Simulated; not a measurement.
Reactions of C₂H₇FSSi, SMILES `CC(S)[SiH2]F`.

Program: an electronic-structure code. Geometries: PBE0-D4/def2-TZVP. ΔE: electronic, gas phase. CBS: MP2 limit from def2 TZ/QZ plus the TZ coupled-cluster correction, frozen cores. This one scheme is used for every species, atoms too. For atomizations the MP2-based limit and the directly extrapolated one differ by several kJ/mol either way, and by 10 to 25 for some Ge, Se and Sn compounds, so smaller differences from it don't rank the levels. DFT in def2-TZVPP. No spin–orbit coupling; open shells (•) take unrestricted orbitals. Spin–orbit coupling would lower the free atoms: a little for C, F, S, Si. Elements past krypton have def2 core potentials. Bonds to In, Te are less sure, by a few kJ/mol each and by 10 to 20 or more in all where they break to atoms, as the def2 sets lack core-valence functions. Each species was taken in one conformer, which may not be the lowest.

```csv
reaction,HF/CBS(def2) (kcal/mol),CCSD/CBS(def2) (kcal/mol),ωB97M-V (kcal/mol),CCSD(T)/CBS(def2) (kcal/mol)
`CC(S)[SiH2]F` → `CC[SiH](F)S`,-28.4,-27.2,-27.1,-26.8
`CC(S)[SiH2]F` + H–F → `CC(F)[SiH2]F` + H₂S,5.5,13.1,11.2,14.3
`CC(S)[SiH2]F` + H–F → `F[SiH2]C(F)S` + CH₄,8.8,14.4,11.5,14.8
`CC(S)[SiH2]F` → `CCS` + `F[SiH]`,43.7,48.5,47.9,49.7
`CC(S)[SiH2]F` → `CC(F)S` + `[SiH2]`,99.0,104.3,102.4,105.3
`CC(S)[SiH2]F` → 2 C• + F• + 7 H• + S• + Si•,775.7,1026.7,1042.1,1040.2
`CC(S)[SiH2]F` + `[InH3]` → `F[SiH2][InH2]` + `CCS`,-5.2,-4.0,-2.0,-3.3
`CC(S)[SiH2]F` + CH₄ → `C[SiH2]C(C)S` + H–F,40.9,35.1,35.5,34.4
`CC(S)[SiH2]F` + `OBN[SiH2]O` → `O[SiH2]N[SiH2]F` + `CC(S)BO`,5.2,5.8,6.4,5.8
`CC(S)[SiH2]F` + `OC[TeH]` → `OC[Te][SiH2]F` + `CCS`,-14.6,-13.8,-12.5,-13.8
```

Largest T1 diagnostic: 0.015, for `F[SiH]`.

Wall times of runs on species here (2 to 15 atoms): PBE0-D4/def2-TZVPP single point (19 runs), 0.15 to 7 s each on 2 to 4 threads, plus one NVIDIA H100 GPU for one of the runs; PBE0-D4/def2-TZVP vibrational analysis (15 runs), 0.9 s to 4.3 min each on 2 to 4 threads. They ran on various AMD EPYC, Arm Neoverse and Intel Xeon processors (where recorded). Some hosts and some GPUs were shared, and the program was a development build.
